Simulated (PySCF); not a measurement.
The aim was a calculation of HfI4 (SMILES [I][Hf]([I])([I])[I]), singlet, geometry from GFN2-xTB (such geometries of metal compounds can be far from the true shape) (core potentials on Hf, I) with PySCF with DF-PBE/def2-SV(P).

The PySCF input:
```python
from pyscf import gto, scf, dft

mol = gto.Mole()
mol.atom = '''
Hf
I  1 2.774467
I  1 109.471220 2 2.774467
I  1 2.774467 2 109.471221 3 120.000000
I  1 2.774467 4 109.471221 3 120.000000
'''
mol.basis = 'def2-sv(p)'
mol.ecp = {'Hf': 'def2-sv(p)', 'I': 'def2-sv(p)'}
mol.verbose = 5
mol.build()

mf = dft.RKS(mol)
mf.xc = 'pbe'
mf = mf.density_fit(auxbasis='def2-universal-jkfit')
mf.kernel()
mf.analyze()
```

What the program printed (banner, timings and long lists left out):

```
3 I 5py         -0.00032   0.00000  -0.00119  -0.00033
3 I 5pz          0.00044  -0.00000   0.00296   0.00081
3 I 6px         -0.00742   0.00000  -0.02148  -0.01578
3 I 6py          0.00666   0.00000   0.01562   0.00520
3 I 6pz         -0.02648   0.00000  -0.04368  -0.01566
3 I 7px          0.01287  -0.00000   0.02917   0.01200
3 I 7py         -0.00325  -0.00000  -0.01674  -0.00841
3 I 7pz          0.02132  -0.00000   0.04846   0.02470
3 I 4dxy         0.00002   0.00000  -0.00112  -0.00018
3 I 4dyz         0.00001  -0.00000   0.00029   0.00005
3 I 4dz^2       -0.00004  -0.00000   0.00045   0.00007
3 I 4dxz        -0.00002  -0.00000  -0.00081  -0.00013
3 I 4dx2-y2     -0.00004   0.00000   0.00024   0.00003
3 I 5dxy        -0.00514   0.00000  -0.01555  -0.00737
3 I 5dyz        -0.00297  -0.00000  -0.00486  -0.00248
3 I 5dz^2        0.00007  -0.00000  -0.00522  -0.00234
3 I 5dxz         0.00556  -0.00000   0.01197   0.00588
3 I 5dx2-y2     -0.00191  -0.00000  -0.00720  -0.00300
4 I 4s          -0.13294  -0.00000  -0.00028  -0.00011
4 I 5s           0.04541   0.00000   0.00083  -0.00056
4 I 6s           0.16157   0.00000  -0.02318  -0.01625
4 I 7s           0.34178   0.00000   0.00941   0.00659
4 I 4px         -0.00083  -0.00000  -0.00868  -0.00265
4 I 4py         -0.00048   0.00000  -0.00208  -0.00065
4 I 4pz          0.00022   0.00000   0.00007   0.00004
4 I 5px          0.00036   0.00000   0.00950   0.00244
4 I 5py          0.00031  -0.00000   0.00132   0.00037
4 I 5pz         -0.00012  -0.00000  -0.00005  -0.00002
4 I 6px         -0.01962  -0.00000  -0.04716  -0.03388
4 I 6py          0.00746   0.00000   0.01635   0.00525
4 I 6pz          0.00732   0.00000   0.00370   0.00225
4 I 7px          0.02746   0.00000   0.05737   0.02352
4 I 7py         -0.00506   0.00000  -0.01873  -0.00943
4 I 7pz         -0.00839  -0.00000  -0.00398  -0.00226
4 I 4dxy        -0.00004  -0.00000   0.00005   0.00001
4 I 4dyz         0.00005  -0.00000   0.00134   0.00021
4 I 4dz^2        0.00000  -0.00000  -0.00100  -0.00016
4 I 4dxz        -0.00000   0.00000   0.00020   0.00003
4 I 4dx2-y2      0.00001  -0.00000  -0.00001  -0.00000
4 I 5dxy        -0.00370   0.00000  -0.00165  -0.00117
4 I 5dyz        -0.00426   0.00000  -0.01550  -0.00707
4 I 5dz^2        0.00333  -0.00000   0.01224   0.00564
4 I 5dxz        -0.00047   0.00000  -0.00224  -0.00099
4 I 5dx2-y2      0.00253   0.00000   0.00115   0.00069
Dipole moment(X, Y, Z, Debye): -507.96992, 31.49949, -24.31292
```

Q: Diagnose this run.

A: Distance and angle are swapped in row 3. The run doesn't converge: `SCF not converged.`. Mend: distance first, then angle.
```diff
 I  1 2.774467
-I  1 109.471220 2 2.774467
+I  1 2.774467 2 109.471220
 I  1 2.774467 2 109.471221 3 120.000000
```
The mended run converges to -1239.04906 Eh.
